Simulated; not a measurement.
Reactions of `[F][GaH][SH]`.

Program: an electronic-structure code. Geometries: PBE0-D4/def2-TZVP. ΔE: electronic, gas phase. CCSD(T)/CBS adds triple-zeta CCSD(T) − MP2 to the extrapolated MP2 energy (def2 sets, frozen cores). This one scheme is used for every species, atoms too. Functionals use def2-TZVPP. Open shells (•) are unrestricted, without spin–orbit coupling. Spin–orbit coupling would lower the free atoms: a little for F, S; clearly for Ga. def2 core potentials past Kr. For Br, Ga, In, Se outer-core shells are correlated without core-valence functions, so the limit isn't a true one: a few kJ/mol of doubt a bond, and 10 to 20 or more in all where bonds break to atoms. Scalar relativity is left out up to krypton. One conformer a species, not always the lowest.

| reaction | CCSD/CBS(def2) (kJ/mol) | ωB97X-V (kJ/mol) | MP2/CBS(def2) (kJ/mol) |
| --- | --- | --- | --- |
| `[F][GaH][SH]` + `COB(Cl)OC` → `C[O][Ga]([F])[SH]` + `COBCl` | 79 | 81 | 75 |
| `[F][GaH][SH]` + `[SiH3]OC1=CC1` → `[F][GaH][O][SiH3]` + `SC1=CC1` | -26 | -20 | -34 |
| `[F][GaH][SH]` → F• + Ga• + 2 H• + S• | 1414 | 1443 | 1476 |
| `[F][GaH][SH]` + `OC[SiH2][SeH]` → `[OH][GaH][F]` + `SC[SiH2][SeH]` | -21 | -16 | -32 |
| `[F][GaH][SH]` + H–F → `[F][GaH][F]` + H₂S | 10 | 0 | 15 |
| `[F][GaH][SH]` + `[SH][In]([SH])[Br]` → `[F][GaH][Br]` + `[SH][In]([SH])[SH]` | 13 | 12 | 12 |
| `[F][GaH][SH]` + `O[SiH2]CBS` → `[F][Ga]([SH])[SH]` + `BC[SiH2]O` | 8 | 14 | 10 |
| `[F][GaH][SH]` + `O=C=[N][In]([Cl])[Cl]` → `[F][Ga]([SH])[Cl]` + `O=C=[N][InH][Cl]` | -10 | -13 | -10 |
| `[F][GaH][SH]` + H₂O → `[OH][GaH][F]` + H₂S | 36 | 32 | 38 |
| `[F][GaH][SH]` + HBr → `[F][GaH][Br]` + H₂S | -36 | -36 | -34 |

Question: Give the CCSD(T)/CBS values in the same order. (Estimate.)

Answer: The calculation gave: 77, -26, 1440, -23, 12, 13, 11, -10, 37, -34 kJ/mol.

Largest T1 diagnostic: 0.016, for `O=C=[N][InH][Cl]`.

Wall times of runs on species here (2 to 12 atoms): PBE0-D4/def2-TZVPP single point (24 runs), 0.15 to 7 s each on 2 to 4 threads; PBE0-D4/def2-TZVP vibrational analysis (22 runs), 0.8 s to 4.2 min each on 2 to 4 threads, plus one NVIDIA H100 GPU for 2 of the runs. They ran on various AMD EPYC, Arm Neoverse and Intel Xeon processors (where recorded). Some hosts and some GPUs were shared, and the program was a development build.
